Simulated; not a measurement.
Start from `FC#CS` and change one atom or group to get `[SiH3]C#CS`.

PBE0-D4/def2-TZVP geometries, multiplicity 1. Each molecule was computed in one conformer, which needn't be the lowest.

```tsv
property	`FC#CS`
LUMO energy (B3LYP/def2-TZVPP) / eV	-0.35
LUMO energy (ωB97M-V/def2-TZVPP) / eV	1.92
ideal-gas entropy at 298 K and 1 bar (rigid rotor, harmonic PBE0-D4/def2-TZVP) / J/(mol·K)	287
HOMO energy (PBE/def2-TZVPP) / eV	-5.66
size of the dipole moment (PBE/def2-TZVPP) / D	0.83
HOMO energy (B3LYP/def2-TZVPP) / eV	-6.65
```

(1) Give the same properties after the change, and the shifts. (Best estimate.)

Results:

(1) Computed: 
```csv
property,`[SiH3]C#CS`,shift
LUMO energy (B3LYP/def2-TZVPP) / eV,-1.01,-0.66
LUMO energy (ωB97M-V/def2-TZVPP) / eV,1.22,-0.70
"ideal-gas entropy at 298 K and 1 bar (rigid rotor, harmonic PBE0-D4/def2-TZVP) / J/(mol·K)",341,54
HOMO energy (PBE/def2-TZVPP) / eV,-5.91,-0.25
size of the dipole moment (PBE/def2-TZVPP) / D,1.10,0.27
HOMO energy (B3LYP/def2-TZVPP) / eV,-6.79,-0.14
```

With PBE0 the HOMO falls by 0.14 eV and the LUMO falls by 0.73 eV, so the gap narrows by about 0.59 eV. PBE moves the HOMO by -0.25 eV and ωB97M-V by -0.10 eV. The zero-point energy changes by 60.0 kJ/mol with +9 modes. Dipoles are sizes alone; their direction can turn. Modes under 60 cm⁻¹, often nearly free rotors, make the harmonic entropy too high.

B3LYP here is the variant with VWN-RPA as its local correlation; programs differ in this.

Positive LUMOs are unbound, so they and the gaps depend on the basis.

Wall-clock times of runs on species here (5 to 8 atoms): PBE0-D4/def2-TZVPP single point (2 runs), 1.2 to 1.4 s each; B97M-V/def2-TZVPP single point (2 runs), 3.1 to 3.7 s each; wB97M-V/def2-TZVPP single point (2 runs), 4.3 to 4.4 s each; PBE0-D4/def2-TZVP relaxation (2 runs), 7.5 to 11 s each; PBE0-D4/def2-TZVP vibrational analysis (2 runs), 33 to 60 s each. They ran on 2 to 4 threads of Arm Neoverse V2 (where recorded). Some hosts were shared with other jobs. The program was a development build.
